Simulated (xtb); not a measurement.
xtb input (GFN2-xTB):

```bash
xtb mol.xyz --gfn 2 --sp --chrg 2 --uhf 1
```
mol.xyz:
```
2

Mg    -0.00000000    -0.00000000    -1.24137164
Cl     0.00000000     0.00000000     0.87626233
```

Output:

```
-----------------------------------------------------------
     |                   =====================                   |
     |                           x T B                           |
     |                   =====================                   |
     |                         S. Grimme                         |
     |          Mulliken Center for Theoretical Chemistry        |
     |                    University of Bonn                     |
      -----------------------------------------------------------

   xtb is free software: you can redistribute it and/or modify it under
   the terms of the GNU Lesser General Public License as published by
   the Free Software Foundation, either version 3 of the License, or
   (at your option) any later version.

   xtb is distributed in the hope that it will be useful,
   but WITHOUT ANY WARRANTY; without even the implied warranty of
   MERCHANTABILITY or FITNESS FOR A PARTICULAR PURPOSE.  See the
   GNU Lesser General Public License for more details.

   Cite this work as:
   * C. Bannwarth, E. Caldeweyher, S. Ehlert, A. Hansen, P. Pracht,
     J. Seibert, S. Spicher, S. Grimme, WIREs Comput. Mol. Sci., 2020, 11,
     e01493. DOI: 10.1002/wcms.1493

   for GFN2-xTB:
   * C. Bannwarth, S. Ehlert and S. Grimme., J. Chem. Theory Comput., 2019,
     15, 1652-1671. DOI: 10.1021/acs.jctc.8b01176
   for GFN1-xTB:
   * S. Grimme, C. Bannwarth, P. Shushkov, J. Chem. Theory Comput., 2017,
     13, 1989-2009. DOI: 10.1021/acs.jctc.7b00118
   for GFN0-xTB:
   * P. Pracht, E. Caldeweyher, S. Ehlert, S. Grimme, ChemRxiv, 2019, preprint.
     DOI: 10.26434/chemrxiv.8326202.v1
   for GFN-FF:
   * S. Spicher and S. Grimme, Angew. Chem. Int. Ed., 2020, 59, 15665-15673.
     DOI: 10.1002/anie.202004239

   for ALPB and GBSA implicit solvation:
   * S. Ehlert, M. Stahn, S. Spicher, S. Grimme, J. Chem. Theory Comput.,
     2021, 17, 4250-4261. DOI: 10.1021/acs.jctc.1c00471

   for ddCOSMO and CPCM-X implicit solvation:
   * M. Stahn, S. Ehlert, S. Grimme, J. Phys. Chem. A,
     2023, XX, XXXX-XXXX. DOI: 10.1021/acs.jpca.3c04382

   for DFT-D4:
   * E. Caldeweyher, C. Bannwarth and S. Grimme, J. Chem. Phys., 2017,
     147, 034112. DOI: 10.1063/1.4993215
   * E. Caldeweyher, S. Ehlert, A. Hansen, H. Neugebauer, S. Spicher,
     C. Bannwarth and S. Grimme, J. Chem. Phys., 2019, 150, 154122.
     DOI: 10.1063/1.5090222
   * E. Caldeweyher, J.-M. Mewes, S. Ehlert and S. Grimme, Phys. Chem. Chem. Phys.
     2020, 22, 8499-8512. DOI: 10.1039/D0CP00502A

   for sTDA-xTB:
   * S. Grimme and C. Bannwarth, J. Chem. Phys., 2016, 145, 054103.
     DOI: 10.1063/1.4959605

   in the mass-spec context:
   * V. Asgeirsson, C. Bauer and S. Grimme, Chem. Sci., 2017, 8, 4879.
[...]
         1        2.0000           -1.5795614             -42.9821
         2        2.0000           -1.1117986             -30.2536
         3        1.5000           -1.0804940             -29.4017
         4        1.5000           -1.0804940             -29.4017 (HOMO)
         5                         -0.9875379             -26.8723 (LUMO)
         6                         -0.6983136             -19.0021
         7                         -0.6983136             -19.0021
         8                         -0.6185320             -16.8311
         9                         -0.5688692             -15.4797
       ...                                ...                  ...
        18                          0.2128591               5.7922
      -------------------------------------------------------------
                  HL-Gap            0.0929561 Eh            2.5295 eV
             Fermi-level           -1.0572550 Eh          -28.7694 eV

 SCC (total)                   0 d,  0 h,  0 min,  0.004 sec
 SCC setup                      ...        0 min,  0.000 sec (  2.816%)
 Dispersion                     ...        0 min,  0.000 sec (  0.741%)
 classical contributions        ...        0 min,  0.000 sec (  0.493%)
 integral evaluation            ...        0 min,  0.000 sec (  9.687%)
 iterations                     ...        0 min,  0.003 sec ( 74.498%)
 molecular gradient             ...        0 min,  0.000 sec (  9.804%)
 printout                       ...        0 min,  0.000 sec (  1.664%)

         :::::::::::::::::::::::::::::::::::::::::::::::::::::
         ::                     SUMMARY                     ::
         :::::::::::::::::::::::::::::::::::::::::::::::::::::
         :: total energy              -3.755068367001 Eh    ::
         :: gradient norm              0.034472544197 Eh/a0 ::
         :: HOMO-LUMO gap              2.529463546879 eV    ::
         ::.................................................::
         :: SCC energy                -3.760211039142 Eh    ::
         :: -> isotropic ES            0.646183946150 Eh    ::
         :: -> anisotropic ES         -0.020281029903 Eh    ::
         :: -> anisotropic XC         -0.001794594062 Eh    ::
         :: -> dispersion             -0.000658778421 Eh    ::
         :: repulsion energy           0.005142672141 Eh    ::
         :: add. restraining           0.000000000000 Eh    ::
         :: total charge               2.000000000000 e     ::
         :::::::::::::::::::::::::::::::::::::::::::::::::::::

           -------------------------------------------------
          |                Property Printout                |
           -------------------------------------------------
Note: The following floating-point exceptions are signalling: IEEE_UNDERFLOW_FLAG IEEE_DENORMAL
normal termination of xtb

    * Orbital Energies and Occupations

         #    Occupation            Energy/Eh            Energy/eV
      -------------------------------------------------------------
         1        2.0000           -1.5795614             -42.9821
         2        2.0000           -1.1117986             -30.2536
         3        1.5000           -1.0804940             -29.4017
         4        1.5000           -1.0804940             -29.4017 (HOMO)
         5                         -0.9875379             -26.8723 (LUMO)
         6                         -0.6983136             -19.0021
         7                         -0.6983136             -19.0021
         8                         -0.6185320             -16.8311
         9                         -0.5688692             -15.4797
        10                         -0.5688692             -15.4797
        11                         -0.5667078             -15.4209
        12                         -0.5655203             -15.3886
        13                         -0.5655203             -15.3886
        14                         -0.4992484             -13.5852
        15                         -0.4992484             -13.5852
       ...                                ...                  ...
        18                          0.2128591               5.7922
      -------------------------------------------------------------
                  HL-Gap            0.0929561 Eh            2.5295 eV
             Fermi-level           -1.0572550 Eh          -28.7694 eV

     #   Z          covCN         q      C6AA      α(0)
     1  12 Mg       0.733     0.926   317.768    54.044
     2  17 Cl       0.733     1.074    72.241    13.001

 Mol. C6AA /au·bohr⁶  :        633.933569
 Mol. C8AA /au·bohr⁸  :      46373.018369
 Mol. α(0) /au        :         67.044214

Wiberg/Mayer (AO) data.
largest (>0.10) Wiberg bond orders for each atom

 ---------------------------------------------------------------------------
     #   Z sym  total        # sym  WBO       # sym  WBO       # sym  WBO
 ---------------------------------------------------------------------------
     1  12 Mg   1.514 --     2 Cl   1.514
     2  17 Cl   1.514 --     1 Mg   1.514
 ---------------------------------------------------------------------------

Topologies differ in total number of bonds
Writing topology from bond orders to xtbtopo.mol

molecular dipole:
                 x           y           z       tot (Debye)
 q only:        0.000       0.000      -0.392
   full:       -0.000       0.000      -1.198       3.045
molecular quadrupole (traceless):
                xx          xy          yy          xz          yz          zz
 q only:       -4.020       0.000      -4.020       0.000       0.000       8.040
  q+dip:       -6.355       0.000      -6.355      -0.000       0.000      12.711
   full:       -4.747       0.000      -4.747       0.000       0.000       9.494

           -------------------------------------------------
          | TOTAL ENERGY               -3.755068367001 Eh   |
          | GRADIENT NORM               0.034472544197 Eh/α |
          | HOMO-LUMO GAP               2.529463546879 eV   |
           -------------------------------------------------

------------------------------------------------------------------------
------------------------------------------------------------------------
 total:
 SCF:
```
